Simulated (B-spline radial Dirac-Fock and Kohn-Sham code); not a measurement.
Binding energies of Ac³⁵⁺

System: Ac³⁵⁺, [Kr] 4d10 4f8; nuclear rms radius 5.6697 fm (A = 227).

The computed values come from a radial B-spline solver: relaxed Dirac-Fock hole states (ΔSCF) with Breit and QED corrections and a finite nucleus. No correlation. Energies are counted from the vacuum level.

All terms are in eV, carry their sign (relaxation lowers the binding energy) and add up to the binding energy; ⟨r⟩ is the mean radius of the orbital in the initial state.

```
subshell  −ε (Koopmans)  relaxation    Breit  self-energy  vacuum polarisation  binding energy  ⟨r⟩ (bohr)
       K       108771.7      -79.97  -427.59      -298.86                71.19        108036.4       0.014
      L1        21254.8      -40.08   -52.70       -47.82                10.91         21125.1       0.059
      L2        20491.7      -45.49   -86.86        -3.48                 1.12         20356.9       0.048
      L3        17236.3      -40.20   -47.92        -4.35                -0.32         17143.5       0.058
      M1         6292.6      -15.95   -10.79       -11.33                 2.56          6257.1       0.154
      M2         5948.8      -17.25   -17.88        -1.14                 0.30          5912.9       0.145
      M3         5192.1      -14.84    -9.40        -1.18                -0.09          5166.6       0.162
      M4         4647.8      -17.82    -8.12         0.69                -0.11          4622.4       0.140
      M5         4492.8      -16.98    -5.51         0.29                -0.10          4470.5       0.146
      N1         2439.5       -3.23    -2.97        -3.21                 0.73          2430.8       0.328
      N2         2284.2       -3.38    -4.80        -0.31                 0.09          2275.8       0.326
      N3         2071.8       -2.66    -2.41        -0.33                -0.03          2066.3       0.355
      N4         1821.5       -2.93    -1.89         0.17                -0.03          1816.9       0.348
      N5         1780.2       -2.69    -1.19         0.07                -0.03          1776.4       0.357
    N6,7         1466.4       -3.23    -0.28         0.12                -0.02          1463.0       0.339
```

For the deepest level, K (1s), the Breit terms make up -0.396 % of the binding energy, QED -0.211 % and orbital relaxation -0.074 %.

Spin-orbit splittings: 2p 3213.5 eV, 3p 746.2 eV, 3d 151.9 eV, 4p 209.5 eV, 4d 40.48 eV.

Going to the tabulated ground configuration of the next ion removes an electron from N6,7 (4f), computed at 1463.0 eV. NIST lists 1460 ± 70 eV as the ionisation energy of this species (theoretical), -3.05 eV from the computed value, within the stated uncertainty.
